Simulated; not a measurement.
The numbers below are computed, except where a source is named.
Question: Isoelectronic series with 64 electrons, each ion in its NIST ground configuration. Level of theory: scalar-relativistic Kohn-Sham, PBE, spin-polarised, spherical densities, finite nucleus; open shells are filled with parallel spins first (spin-orbit coupling, left out, can overturn this in heavy ions); Fermi nuclear charge, rms radius of each element as measured or else 0.836 A^(1/3) + 0.57 fm (a radial shooting solver on a logarithmic mesh with Libxc functionals). Total energies (hartree) and orbital eigenvalues (hartree) (* marks an orbital that is empty in some or all of the ions):

ion             configuration  E (hartree)   5d down*   4f down*     5d up*   6s down*
Gd           [Xe] 4f7 5d1 6s2  -11270.6185   -0.06702   -0.18472   -0.10860   -0.13803
Tb+              [Xe] 4f9 6s1  -11707.9674   -0.23139   -0.26168   -0.27046   -0.29527
Dy2+                [Xe] 4f10  -12155.6258   -0.48916   -0.56523   -0.50572   -0.52875
Ho3+                [Xe] 4f10  -12613.6591   -0.90547   -1.22259   -0.92494   -0.85421
Er4+                [Xe] 4f10  -13081.8459   -1.39116   -1.99414   -1.41279   -1.22806
Tm5+   [Kr] 4d10 4f11 5s2 5p5  -13559.8103   -1.88431   -2.66233   -1.93581   -1.62215
Yb6+   [Kr] 4d10 4f12 5s2 5p4  -14048.2883   -2.40877   -3.36961   -2.49794   -2.04379
Hf8+   [Kr] 4d10 4f13 5s2 5p3  -15057.7053   -3.63060   -5.14583   -3.77583   -3.00115
Ta9+   [Kr] 4d10 4f13 5s2 5p3  -15578.5164   -4.35035   -6.25917   -4.50462   -3.55480
W10+   [Kr] 4d10 4f14 5s2 5p2  -16110.1180   -5.07388   -7.16544   -5.18019   -4.12592
Re11+  [Kr] 4d10 4f14 5s2 5p2  -16652.6319   -5.88228   -8.40652   -5.99417   -4.74906
Os12+  [Kr] 4d10 4f14 5s2 5p2  -17205.9720   -6.73782   -9.72304   -6.85505   -5.40827
Ir13+  [Kr] 4d10 4f14 5s2 5p2  -17770.3170   -7.63977  -11.11320   -7.76215   -6.10319
Pt14+  [Kr] 4d10 4f14 5s2 5p2  -18345.6831   -8.58751  -12.57554   -8.71488   -6.83352
Au15+  [Kr] 4d10 4f14 5s2 5p2  -18932.2233   -9.58054  -14.10881   -9.71277   -7.59911
Hg16+  [Kr] 4d10 4f14 5s2 5p2  -19530.0081  -10.61844  -15.71200  -10.75541   -8.39982
Tl17+  [Kr] 4d10 4f14 5s2 5p2  -20139.1970  -11.70085  -17.38424  -11.84246   -9.23561
Pb18+  [Kr] 4d10 4f14 5s2 5p2  -20759.8647  -12.82746  -19.12480  -12.97363  -10.10644
Bi19+  [Kr] 4d10 4f14 5s2 5p2  -21392.1652  -13.99802  -20.93304  -14.14867  -11.01237
Po20+  [Kr] 4d10 4f14 5s2 5p2  -22036.1753  -15.21232  -22.80842  -15.36738  -11.95343

Estimate the row of Lu7+ ([Kr] 4d10 4f13 5s2 5p3).

Answer: E (hartree) -14547.4613; 5d down* -2.96114; 4f down* -4.11445; 5d up* -3.09674; 6s down* -2.48540.

Time and hardware: 21 timed runs behind this took 0.25 to 0.3 s of wall time each (median 0.26 s), on one thread (processor not recorded).
